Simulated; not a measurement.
Hf(vinyl)4 (C₈H₁₂Hf), 21 atoms. Hardware: 4 threads of Arm Neoverse V2 on a shared host.

In the def2 sets Hf takes a core potential; there is no spin–orbit coupling.

(1) How many basis functions does each of these runs have, and roughly what does it cost? PBE0-D4/def2-SVP, charge 0 triplet, relaxation, 21 steps; PBE0-D4/def2-SVP, charge 1 doublet, relaxation, 63 steps; PBE0-D4/def2-TZVP, charge 0 singlet, energy, from earlier orbitals; BHLYP-D4/def2-TZVP, charge 0 singlet, energy, from earlier orbitals; PBE-D4/def2-TZVP, charge 1 doublet, energy, from earlier orbitals; PBE-D4/def2-SVP, charge 0 singlet, energy, from earlier orbitals; PBE0-D4/def2-SVP, charge 0 singlet, energy, from earlier orbitals; PBE0-D4/def2-TZVP, charge 1 doublet at the geometry of the charge 0 singlet, energy; PBE-D4/def2-TZVP, charge 0 unrestricted singlet, energy, from earlier orbitals; r2SCAN-D4/def2-TZVP, charge 1 doublet at the geometry of the charge 0 singlet, energy, from earlier orbitals; BHLYP-D4/def2-TZVP, charge 0 triplet, energy, from earlier orbitals; PBE-D4/def2-TZVP, charge 0 singlet, energy, from earlier orbitals.

## Answers

(1) Other jobs shared the machine, so times can vary by a factor of up to 3. A dash marks memory too small to be measured apart from the calling script's.

```json
{"run": "PBE-D4/def2-SVP, charge 0 singlet, energy, from earlier orbitals", "functions": "204", "fitting or Cholesky vectors": "2274", "wall time": "3.6 s", "peak host memory (GiB)": "–"}
{"run": "PBE0-D4/def2-SVP, charge 0 singlet, energy, from earlier orbitals", "functions": "204", "fitting or Cholesky vectors": "2307", "wall time": "4.7 s", "peak host memory (GiB)": "0.79"}
{"run": "PBE-D4/def2-TZVP, charge 0 singlet, energy, from earlier orbitals", "functions": "360", "fitting or Cholesky vectors": "2313", "wall time": "6 s", "peak host memory (GiB)": "0.69"}
{"run": "PBE0-D4/def2-TZVP, charge 0 singlet, energy, from earlier orbitals", "functions": "360", "fitting or Cholesky vectors": "2361", "wall time": "11 s", "peak host memory (GiB)": "1.3"}
{"run": "BHLYP-D4/def2-TZVP, charge 0 singlet, energy, from earlier orbitals", "functions": "360", "fitting or Cholesky vectors": "2749", "wall time": "12 s", "peak host memory (GiB)": "1.4"}
{"run": "PBE-D4/def2-TZVP, charge 0 unrestricted singlet, energy, from earlier orbitals", "functions": "360", "fitting or Cholesky vectors": "2313", "wall time": "12 s", "peak host memory (GiB)": "0.81"}
{"run": "PBE-D4/def2-TZVP, charge 1 doublet, energy, from earlier orbitals", "functions": "360", "fitting or Cholesky vectors": "2313", "wall time": "13 s", "peak host memory (GiB)": "0.82"}
{"run": "BHLYP-D4/def2-TZVP, charge 0 triplet, energy, from earlier orbitals", "functions": "360", "fitting or Cholesky vectors": "2749", "wall time": "37 s", "peak host memory (GiB)": "1.8"}
{"run": "r2SCAN-D4/def2-TZVP, charge 1 doublet at the geometry of the charge 0 singlet, energy, from earlier orbitals", "functions": "360", "fitting or Cholesky vectors": "2313", "wall time": "40 s", "peak host memory (GiB)": "0.99"}
{"run": "PBE0-D4/def2-TZVP, charge 1 doublet at the geometry of the charge 0 singlet, energy", "functions": "360", "fitting or Cholesky vectors": "2361", "wall time": "2.1 min", "peak host memory (GiB)": "1.9"}
{"run": "PBE0-D4/def2-SVP, charge 0 triplet, relaxation, 21 steps", "functions": "204", "fitting or Cholesky vectors": "2333", "wall time": "3.1 min", "peak host memory (GiB)": "1"}
{"run": "PBE0-D4/def2-SVP, charge 1 doublet, relaxation, 63 steps", "functions": "204", "fitting or Cholesky vectors": "2333", "wall time": "8.7 min", "peak host memory (GiB)": "1"}
```
